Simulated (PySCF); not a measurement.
Q: Give a PBE0-D3(BJ)/def2-SVP geometry of `ClB(C[SiH3])N`.

A: 
Z-matrix in Å and degrees, rows numbered from 1:
```
N 
B   1  1.3933
Cl  2  1.7884  1  117.22
C   2  1.5660  1  123.61  3   177.71
Si  4  1.8874  2  111.46  1   -99.56
H   1  1.0110  2  122.69  3  -179.50
H   1  1.0113  2  122.69  3    -0.33
H   4  1.1022  2  110.50  1   141.85
H   4  1.1029  2  111.89  1    21.29
H   5  1.4931  4  110.83  2   -61.25
H   5  1.4967  4  110.05  2    58.82
H   5  1.4964  4  110.62  2   178.16
```

B2 (three-coordinate boron) is planar (angles 123.6°, 119.1° and 117.2°, sum 360.0°, 0.02 Å off the plane of its three neighbours). N1 (boron-bound nitrogen) is planar (angles 122.7°, 122.7° and 114.6°, sum 360.0°, 0.00 Å off the plane of its three neighbours). Si5 (SiH3 silicon) is tetrahedral (angles from 108.1° to 110.8°).

Level of theory: PySCF 2.14.0, PBE0-D3(BJ)/def2-SVP geometry optimisation, gas phase.

Point group: C1 (no symmetry element, even within 0.4 Å). Stationary, but not proved a minimum. One conformer, not necessarily the lowest (N1–B2–C4–Si5 -100°).

On Arm Neoverse V1, one thread, on a shared host, this took 38 s and 0.47 GiB of memory at its peak. That covers the optimisation of the geometry.
